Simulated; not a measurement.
Reactions of C2H6ClGeN, SMILES `C[N](C)[Ge][Cl]`.

Calculated with an electronic-structure code (gas phase, PBE0-D4/def2-TZVP geometries, no zero-point term in ΔE). CCSD(T)/CBS is the MP2 limit (def2-TZVPP, def2-QZVPP) plus CCSD(T) − MP2 in def2-TZVPP, frozen cores. This one scheme is used for every species. Functionals use def2-TZVPP. For Ge, K outer-core shells are correlated without core-valence functions, which leaves a few kJ/mol of doubt a bond. Scalar relativity is left out up to krypton. Each species was taken in one conformer, which may not be the lowest.

```tsv
reaction	PBE0-D4 (kcal/mol)
`C[N](C)[Ge][Cl]` → `[Cl][GeH]` + `C=NC`	54.7
`C[N](C)[Ge][Cl]` + H₂O → `C[N](C)[Ge][OH]` + HCl	14.7
`C[N](C)[Ge][Cl]` + `C[N](C)[K]` → `C[N](C)[Ge][N](C)C` + `[Cl][K]`	-35.2
`C[N](C)[Ge][Cl]` + H–F → `C[N](C)[Ge][F]` + HCl	3.7
`C[N](C)[Ge][Cl]` → `C=[CH][GeH]([NH2])[Cl]`	7.6
`C[N](C)[Ge][Cl]` → `N/C(Cl)=[CH]/[GeH3]`	48.6
```

(1) Give the CCSD(T)/CBS values in the same order. (Best estimate.)

Largest T1 diagnostic: 0.015, for `C[N](C)[Ge][F]`.

Answers

(1) The calculation gave: 53.1, 14.1, -37.0, 3.3, 4.1, 49.8 kcal/mol.

Wall times of runs on species here (2 to 12 atoms): CCSD(T)/def2-QZVPP single point (5 runs), 0.75 to 8 s each; PBE0-D4/def2-TZVP vibrational analysis (10 runs), 0.8 s to 8.3 min each. They ran on 2 to 4 threads of various AMD EPYC, Arm Neoverse and Intel Xeon processors (where recorded). Some hosts were shared, so the times are rough. The program was a development build.
